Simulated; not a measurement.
All-electron atom: O in 1s1 2s2 2p5 (not the ground configuration).

Method: scalar-relativistic Kohn-Sham, exchange-only LDA, spin-polarised, spherical densities, point nucleus; open shells are filled with parallel spins first; computed with a radial shooting solver on a logarithmic mesh with Libxc functionals.

Energy parts (eV):
part                 energy
total             -1493.988
kinetic            1495.854
electron-nucleus  -3684.513
Hartree             865.104
exchange           -170.432

Orbitals (lengths in bohr, moments of r in powers of bohr; r(max) is where P^2 peaks):
1s up: occ. 1; eigenvalue (eV) -583.4776; r(max) 0.1259; <r^4> 0.006300
1s down: occ. 0; eigenvalue (eV) -537.1773; r(max) 0.1287; <r^4> 0.007226
2s up: occ. 1; eigenvalue (eV) -26.4961; r(max) 0.8044; <r^4> 3.716
2s down: occ. 1; eigenvalue (eV) -22.5131; r(max) 0.8410; <r^4> 4.833
2p up: occ. 3; eigenvalue (eV) -12.0581; r(max) 0.6885; <r^4> 6.004
2p down: occ. 2; eigenvalue (eV) -8.5172; r(max) 0.7386; <r^4> 10.42

The highest occupied level is 2p down at -8.517 eV. The configuration is held as typed, so some empty levels lie below it. The density falls to 0.001 e/bohr^3 at r = 3.16 bohr. Spin moment in Bohr magnetons: 2. Summed over all electrons, <r^2> = 11.21 bohr^2, which gives a Langevin (diamagnetic) susceptibility term of -8.88 x 10^-6 cm^3/mol.

The calculation behind this took 0.05 s (wall time) on one thread (processor not recorded).
